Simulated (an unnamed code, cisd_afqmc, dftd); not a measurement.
System: C2H2F2, charge 0, singlet. C2H2F2 (1,1-difluoroethene, SMILES C=C(F)F).
B3LYP-D3(BJ)/def2-TZVP minimum from the unnamed code:
```xyz
6

C      1.3666    -0.1842    -0.0960
C      0.0659    -0.0089    -0.0046
F     -0.8303    -0.9779     0.0790
F     -0.5461     1.1633     0.0177
H      2.0191     0.6710    -0.1597
H      1.7731    -1.1820    -0.1067
```
Charge 0, spin multiplicity 1.

Quantity: enthalpy of formation at 298 K (by atomisation, with harmonic B3LYP-D3(BJ) thermal terms and the atoms' measured values of the G2/97 table; no spin-orbit terms), in kcal/mol. Open shells are spin-unrestricted; no spin-orbit coupling. Correlated methods leave the cores frozen. Rows without X2C or -DK are non-relativistic. AFQMC/CISD: phaseless, guided by CISD from CCSD amplitudes; bars are statistical, one sigma. Outlying blocks are dropped, and bars are widened where a walk drifts. Over all cases where full CI ran beside it in this data, AFQMC minus full CI had a median of +0.1 mEh and passed +0.4 mEh in a tenth of the cases. CBS(X,Y): correlation extrapolated as X^-3, Hartree-Fock from the larger set (Q,5: extrapolated as (X+1)exp(-9√X)). A bracket is a step between two methods taken in the basis named. The functionals are non-relativistic, so their misses hold any scalar relativity. Double hybrids freeze cores in their MP2 part. '+ core + X2C': CCSD(T) terms for core correlation (cc-pwCVTZ) and scalar relativity (cc-pVTZ-DK). Where a partner has so few electrons that a lower coupled-cluster level is exact, that level stands in.

Measured: -79.6 kcal/mol, -332.9 kJ/mol (Active Thermochemical Tables 1.112 (ions: stationary electron), as tabulated in the package chemicals); atomic spin-orbit terms, which the calculations lack, would raise the computed values.

| level | program | enthalpy of formation at 298 K (kcal/mol) | error against that value |
|---|---|---|---|
| HF/cc-pV5Z | unnamed code | 89.2 | 168.8 |
| r2SCAN-D3(BJ)/def2-TZVPD | unnamed code + dftd3 | -88.6 | -9.0 |
| CAM-B3LYP/def2-TZVPD | unnamed code | -86.7 | -7.1 |
| B2GP-PLYP-D4/def2-TZVPD | unnamed code + dftd4 | -76.9 | 2.7 |
| CCSDT(Q)/cc-pVDZ | unnamed code | -35.1 | 44.5 |
| AFQMC/CISD/cc-pVTZ | cisd_afqmc | -68.3 ± 0.3 | 11.3 |
| CCSD(T)/CBS(cc-pVQZ,cc-pV5Z) + [AFQMC/CISD - CCSD(T)]/cc-pVTZ + core + X2C | unnamed code + cisd_afqmc | -85.2 ± 0.3 | -5.6 |
| CCSD(T)/CBS(cc-pVQZ,cc-pV5Z) + [CCSDT(Q) - CCSD(T)]/cc-pVDZ + core + X2C | unnamed code | -85.3 | -5.7 |

The highest level lies far from the tabulated value, which was not checked at its source: missing terms or a fault of the table are possible (the molecule is rigid and closed-shell, with a single conformer). Any fault of the table carries into every entry of the error column, so that column should not be used to rank the levels.
